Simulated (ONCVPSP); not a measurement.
At (Z = 85): excitation energies, all-electron against ONCV

astatine, optimised norm-conserving Vanderbilt (ONCV), made with ONCVPSP 4.0.1 (PBEsol, scalar-relativistic). Core [Xe] 4f14, reference 5d10 6s1.75 6p5.25. Waves: 6s: rc 1.85 bohr, ncon 4, nbas 7, qcut 2.9 1/bohr, 3 projectors, debl 3 Ha; 6p: rc 2.10 bohr, ncon 4, nbas 8, qcut 4.1 1/bohr, 2 projectors, debl 2.2 Ha; 5d: rc 1.80 bohr, ncon 4, nbas 9, qcut 8.2 1/bohr, 2 projectors, debl 3.3 Ha. Local part: polynomial inside 1.15 bohr (lpopt 5, dvloc0 6 Ha). Core correction: polynomial model core, fcfact 0.6.

Energies are relative to the spin-unpolarised reference configuration 5d10 6s1.75 6p5.25; without spin polarisation the order of configurations can differ from experiment.

```csv
valence configuration,charge,ΔE all-electron (eV),error AE − PS (meV)
5d10 6s2 6p4,+1,7.324,-5.9
5d10 6s2 6p3,+2,26.081,-16
5d10 6s1 6p6,0,9.709,-6.6
```

Problem. What are ΔE and the potential's error for 5d10 6s2 6p5?

Solution. ΔE = -3.195 eV all-electron; the error (AE − PS) is +0.1 meV.

Note: no bound ghost flagged; GHOST(+) flagged for p at 32.3 eV, s at 71.7 eV.

Run time: the ONCVPSP run behind this took 5.7 s on one thread (processor not recorded).
